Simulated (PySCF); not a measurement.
C$_{5}$H$_{11}$N$_{2}$, charge -1, singlet, at a GFN2-xTB geometry (a state made from the parent by changing its charge) (in this run its highest filled SCF level lies above zero, so its values depend strongly on the basis, on diffuse functions most of all), with bond 10-1 at 1.6 times its length; SVWN5/3-21G (PySCF).

The PySCF input:
```python
from pyscf import gto, scf, dft

mol = gto.M(
    atom='''
C     2.54633656    0.34613736    0.04126230
C     1.01659727    0.59806744   -0.13674803
N     0.45094667    1.49651782   -0.70529373
N     0.36602343   -0.57276357    0.63718732
C    -1.03838185   -0.79589937    0.39669959
C    -1.80856950    0.44788034    0.83386891
C    -1.35572873   -1.09781319   -1.08108936
H     2.78656341    0.17722451    1.09263820
H     2.86783606   -0.52840364   -0.53383155
H     3.42633163    1.73844066   -0.53235008
H     0.89088290   -1.42013345    0.42737675
H    -1.36062988   -1.67035360    1.00641352
H    -1.35494912    1.27273857    0.27573907
H    -1.67252320    0.62004679    1.89963496
H    -2.87248598    0.35556613    0.61307309
H    -2.42631140   -1.23372109   -1.23984936
H    -1.00079041   -0.24767044   -1.65952531
H    -0.83423889   -1.99813603   -1.41163928
''',
    basis='3-21g',
    charge=-1,
    verbose=4,
)

mf = dft.RKS(mol)
mf.xc = 'lda,vwn'
mf.init_guess = '1e'
mf.kernel()
```

**Question.** Write the output that PySCF gives for this input, abridged.

**Answer.** 
```
PySCF version 2.14.0

[INPUT] verbose = 4
[INPUT] num. atoms = 18
[INPUT] num. electrons = 56
[INPUT] charge = -1
[INPUT] spin (= nelec alpha-beta = 2S) = 0
[INPUT] symmetry False subgroup None
[INPUT] Mole.unit = angstrom
[INPUT] Symbol           X                Y                Z      unit          X                Y                Z       unit  Magmom
[...]
nuclear repulsion = 308.886016783955
number of shells = 57
number of NR pGTOs = 138
number of NR cGTOs = 85
basis = 3-21g
ecp = {}

******** <class 'pyscf.dft.rks.RKS'> ********
method = RKS
initial guess = 1e
damping factor = 0
level_shift factor = 0
DIIS = <class 'pyscf.scf.diis.CDIIS'>
diis_start_cycle = 1
diis_space = 8
diis_damp = 0
SCF conv_tol = 1e-09
SCF conv_tol_grad = None
SCF max_cycles = 50
direct_scf = True
direct_scf_tol = 1e-13
XC library pyscf.dft.libxc version 7.1.2
    S. Lehtola, C. Steigemann, M. J. T. Oliveira, and M. A. L. Marques,  SoftwareX 7, 1–5 (2018)
XC functionals = lda,vwn
    P. A. M. Dirac,  Math. Proc. Cambridge Philos. Soc. 26, 376 (1930)
    F. Bloch,  Z. Phys. 57, 545 (1929)
    S. H. Vosko, L. Wilk, and M. Nusair,  Can. J. Phys. 58, 1200 (1980)
radial grids:
    Treutler-Ahlrichs [JCP 102, 346 (1995); DOI:10.1063/1.469408] (M4) radial grids

becke partition: Becke, JCP 88, 2547 (1988); DOI:10.1063/1.454033
pruning grids: <function nwchem_prune>
grids dens level: 3
symmetrized grids: False
atomic radii adjust function: <function treutler_atomic_radii_adjust>
small_rho_cutoff = 0
Set gradient conv threshold to 3.16228e-05
Initial guess from hcore.
[...]
tot grids = 206288
init E= -229.165083475516
[...]
cycle= 1 E= -207.609164044084  delta_E= 21.6  |g|= 7.23  |ddm|= 49.1
[...]
cycle= 2 E= -234.823434904671  delta_E= -27.2  |g|= 9.88  |ddm|= 48.6
[...]
cycle= 3 E= -272.16561339686  delta_E= -37.3  |g|= 7.37  |ddm|= 21.1
[...]
cycle= 4 E= -281.196099445853  delta_E= -9.03  |g|= 6.57  |ddm|= 13.7
[...]
cycle= 5 E= -274.726849424177  delta_E= 6.47  |g|= 7.34  |ddm|=   13
[...]
cycle= 6 E= -276.221800670774  delta_E= -1.49  |g|= 7.37  |ddm|= 10.7
[...]
cycle= 7 E= -275.917974719118  delta_E= 0.304  |g|= 7.37  |ddm|= 1.47
[...]
cycle= 8 E= -276.64311245643  delta_E= -0.725  |g|= 7.35  |ddm|= 1.16
[...]
cycle= 9 E= -276.633772459915  delta_E= 0.00934  |g|= 7.36  |ddm|= 0.118
[...]
cycle= 10 E= -195.400383325366  delta_E= 81.2  |g|=  8.1  |ddm|= 50.9
[...]
cycle= 11 E= -277.703608804538  delta_E= -82.3  |g|= 5.65  |ddm|= 54.7
[...]
cycle= 12 E= -292.25366709465  delta_E= -14.6  |g|= 4.65  |ddm|= 28.1
[...]
cycle= 13 E= -299.6920790299  delta_E= -7.44  |g|= 2.59  |ddm|= 14.1
[...]
cycle= 14 E= -301.683510350195  delta_E= -1.99  |g|= 1.28  |ddm|= 9.67
[...]
cycle= 15 E= -301.23490726002  delta_E= 0.449  |g|= 1.67  |ddm|= 7.24
[...]
cycle= 16 E= -301.955139041396  delta_E= -0.72  |g|= 0.741  |ddm|= 7.15
[...]
cycle= 17 E= -302.084632122457  delta_E= -0.129  |g|= 0.277  |ddm|= 1.11
[...]
cycle= 18 E= -302.097726155619  delta_E= -0.0131  |g|= 0.163  |ddm|= 0.632
[...]
cycle= 19 E= -302.101675027085  delta_E= -0.00395  |g|= 0.0918  |ddm|= 0.344
[...]
cycle= 20 E= -302.104138485666  delta_E= -0.00246  |g|= 0.0233  |ddm|= 0.309
[...]
cycle= 21 E= -302.104300753697  delta_E= -0.000162  |g|= 0.0066  |ddm|= 0.0407
[...]
cycle= 22 E= -302.104312067907  delta_E= -1.13e-05  |g|= 0.00207  |ddm|= 0.0135
[...]
cycle= 23 E= -302.104313049589  delta_E= -9.82e-07  |g|= 0.00106  |ddm|= 0.00487
[...]
cycle= 24 E= -302.104313331349  delta_E= -2.82e-07  |g|= 0.00024  |ddm|= 0.00196
[...]
cycle= 25 E= -302.104313345917  delta_E= -1.46e-08  |g|= 0.000108  |ddm|= 0.000674
[...]
cycle= 26 E= -302.104313349881  delta_E= -3.96e-09  |g|= 4.3e-05  |ddm|= 0.000389
[...]
cycle= 27 E= -302.104313350346  delta_E= -4.66e-10  |g|= 1.59e-05  |ddm|= 9.17e-05
[...]
Extra cycle  E= -302.104313350106  delta_E= 2.41e-10  |g|= 3.57e-05  |ddm|= 6.91e-05
converged SCF energy = -302.104313350106
```
